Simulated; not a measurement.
Reactions of `O[SiH](F)S`.

Program: an electronic-structure code. Geometries: PBE0-D4/def2-TZVP. ΔE: electronic, gas phase. CCSD(T)/CBS is the MP2 limit (def2-TZVPP, def2-QZVPP) plus CCSD(T) − MP2 in def2-TZVPP, frozen cores. This one scheme is used for every species, atoms too. Functionals use def2-TZVPP. No spin–orbit coupling; open shells (•) take unrestricted orbitals. Spin–orbit coupling would lower the free atoms: a little for Cl. Elements past krypton have def2 core potentials. For I, Se outer-core shells are correlated without core-valence functions, so the limit isn't a true one: a few kJ/mol of doubt a bond, and 10 to 20 or more in all where bonds break to atoms. Scalar relativity is left out up to krypton. One conformer a species, not always the lowest. Close contacts that the SMILES don't draw, and that count in the energies: Cl···B 2.18 Å in `[AlH2][BH]CCl`; S···Al 2.53 Å in `F[SiH]([AlH2])S`.

| reaction | PBE-D4 (kJ/mol) | HF/CBS(def2) (kJ/mol) | PBE0-D4 (kJ/mol) | CCSD(T)/CBS(def2) (kJ/mol) |
| --- | --- | --- | --- | --- |
| `O[SiH](F)S` + `N[SiH2][SiH2][SeH]` → `N[SiH2][SiH](O)S` + `F[SiH2][SeH]` | 26 | 31 | 29 | 29 |
| `O[SiH](F)S` + Cl• → `O[SiH](F)[S]`• + HCl | -57 | -38 | -51 | -49 |
| `O[SiH](F)S` + H₂O → `O[SiH](O)F` + H₂S | -42 | -75 | -46 | -53 |
| `O[SiH](F)S` + CH₃SH → `CS[SiH](O)S` + H–F | 72 | 119 | 75 | 82 |
| `O[SiH](F)S` + HI → `F[SiH](S)I` + H₂O | 19 | 48 | 21 | 25 |
| `O[SiH](F)S` + CH₃SH → `CS[SiH](O)F` + H₂S | -1 | 4 | -1 | -1 |
| `O[SiH](F)S` + CH₃OH → `CO[SiH](O)S` + H–F | 42 | 53 | 41 | 39 |
| `O[SiH](F)S` + `[AlH2][BH]CCl` → `F[SiH]([AlH2])S` + `OBCCl` | -87 | -51 | -80 | -65 |

Largest T1 diagnostic: 0.014, for `O[SiH](F)[S]`•.

Wall times of runs on species here (2 to 12 atoms): PBE-D4/def2-TZVPP single point (20 runs), 0.2 to 8.5 s each on 2 to 4 threads; CCSD(T)/def2-TZVPP single point (20 runs), 0.25 s to 3.9 min each on 2 to 4 threads, plus one NVIDIA H100 GPU for one of the runs. They ran on various Arm Neoverse and Intel Xeon processors (where recorded). Some hosts and some GPUs were shared, and the program was a development build.
